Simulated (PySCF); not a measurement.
Molecule: SMILES [SiH3][S][GeH2][GeH2][SiH3], Ge2H10SSi2.

Bonds (- single, = double, # triple, : aromatic): Si1-S2 2.145 Å, S2-Ge3 2.251 Å, Ge3-Ge4 2.429 Å, Ge4-Si5 2.384 Å. Si1 carries H6, H7, H8; Ge3 carries H9, H10; Ge4 carries H11, H12; Si5 carries H13, H14, H15.

Geometry PBE0-D3(BJ)/def2-SVP throughout; GIAO in PySCF 2.14, gas phase, one conformer, non-relativistic; equivalent atoms averaged; basis pcSseg-1.

Q: How do the absolute shieldings σ depend on the functional? (ppm; last column core-seconds on shared hosts with different chips, so compare them loosely; the GGAs took longer than the global hybrids here, which isn't the general rule, and the cause wasn't traced)

A: 
```tsv
functional	kind	Si1	Si5	S2	Ge3	Ge4	H9/H10	H6/H7/H8	H13/H14/H15	H11/H12	core-s
HF	Hartree–Fock	440.4	483.3	900.2	1631.1	1801.8	27.27	27.56	28.15	28.39	24
LDA	LDA	370.8	431.2	775.2	1359.8	1594.6	25.36	25.89	26.86	26.64	38
PBE	GGA	386.3	439.2	783.0	1395.1	1609.6	26.08	26.48	27.37	27.32	45
BLYP	GGA	375.3	424.2	756.7	1362.2	1571.0	26.31	26.76	27.61	27.55	44
BP86	GGA	384.1	436.0	776.7	1384.7	1599.9	26.08	26.55	27.43	27.33	45
OPBE	GGA	409.4	458.5	808.8	1424.4	1626.5	26.25	26.60	27.44	27.44	42
KT2	GGA	412.3	465.0	799.3	1459.8	1669.0	26.09	26.51	27.40	27.35	44
KT3	GGA	415.7	462.4	797.2	1450.4	1644.4	26.51	26.86	27.68	27.71	43
B97-D	GGA	395.4	441.9	772.8	1382.5	1588.0	26.33	26.86	27.68	27.57	44
B3LYP	global hybrid	387.6	436.3	791.5	1419.0	1621.9	26.48	26.90	27.69	27.68	34
PBE0	global hybrid	401.2	453.1	822.8	1463.8	1669.6	26.33	26.71	27.52	27.53	38
mPW1PW91	global hybrid	398.9	449.7	818.4	1455.4	1659.8	26.39	26.80	27.59	27.59	35
WP04	global hybrid	381.3	419.1	750.7	1376.4	1552.1	27.18	27.66	28.31	28.29	40
B97-2	global hybrid	405.1	453.5	814.2	1449.9	1650.8	26.48	26.91	27.68	27.68	39
BHandHLYP	global hybrid	406.4	453.6	835.8	1501.5	1692.9	26.76	27.13	27.84	27.92	38
CAM-B3LYP	range-separated hybrid	393.5	444.0	819.7	1447.6	1649.3	26.52	26.91	27.66	27.69	49
wB97X-D	range-separated hybrid	400.8	453.1	831.4	1464.2	1669.0	26.56	26.89	27.67	27.73	56
LC-wPBE	range-separated hybrid	407.4	459.5	860.7	1484.8	1685.7	26.61	26.96	27.68	27.74	57
```

Q: Which nucleus moves most, in ppm?

A: Ge3 (germanium bonded to Ge, S, 2 H): from 1359.8 ppm with LDA to 1631.1 ppm with HF. The smallest spread is 1.45 ppm, at H13/H14/H15.

Relativistic effects, spin–orbit coupling among them, are left out; they matter for Ge and for the light atoms bonded to it.
